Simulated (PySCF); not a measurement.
# Radial density of Pu⁺ (plutonium, charge +1)

TPSSh, [Rn] 5f6 7s1, high-spin 8F determinant. All numbers are calculated (PySCF 2.14, scalar relativity by spin-free X2C-1e, in ANO-RCC-VTZP (9s8p6d4f2g1h, 120 functions)).

| r (bohr) | 4πr²ρ (e/bohr) | 4πr²(ρα − ρβ) |
| --- | --- | --- |
| 0.0111 | 131.9 | 0.0009 |
| 0.0187 | 121.1 | 0.0010 |
| 0.0315 | 171.7 | 0.0047 |
| 0.0530 | 168.4 | 0.0015 |
| 0.0892 | 159.3 | 0.1015 |
| 0.150 | 148.1 | 0.6724 |
| 0.252 | 125.3 | 1.1175 |
| 0.425 | 69.53 | 0.0228 |
| 0.714 | 39.25 | 3.2480 |
| 1.20 | 15.98 | 4.6489 |
| 2.02 | 5.478 | 1.4408 |
| 3.40 | 0.7461 | 0.5046 |
| 5.72 | 0.08486 | 0.0843 |
| 9.62 | 0.0004961 | 0.0005 |

Densities and radii are taken from the X2C orbitals without a picture-change correction, which distorts them close to the nucleus.

Spin-orbit coupling, absent here, splits the open shell strongly.
